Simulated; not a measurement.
Coulomb parameter of the 5f shell of the actinium ion Ac+ in the model configuration [Rn] 5f1 7s1, as a second difference U = [E(n + 1) + E(n - 1) - 2 E(n)] / (1)^2 with all orbitals relaxed. "Bare": the charge of the atom changes with n. "Screened": the 7s shell takes up the change at fixed total charge, which measures U(5f,5f) + U(7s,7s) - 2 U(5f,7s). Method: scalar-relativistic Kohn-Sham, PBE, spin-unpolarised, spherical densities, finite nucleus; Fermi nuclear charge, rms radius 5.6697 fm; computed with a radial shooting solver on a logarithmic mesh with Libxc functionals.

case         configuration  E - E(n) (eV)
start         [Rn] 5f1 7s1          0.000
bare +1       [Rn] 5f2 7s1         -1.388
bare -1           [Rn] 7s1          8.404
screened +1       [Rn] 5f2          4.848
screened -1       [Rn] 7s2         -3.522

U(bare) = 7.016 eV, U(screened by 7s) = 1.325 eV, against the Slater integral F0(5f,5f) = 11.450 eV with frozen orbitals.

Time and hardware: 5 timed runs behind this needed 0.16 to 0.42 s of wall time each (median 0.18 s), on one thread (processor not recorded).
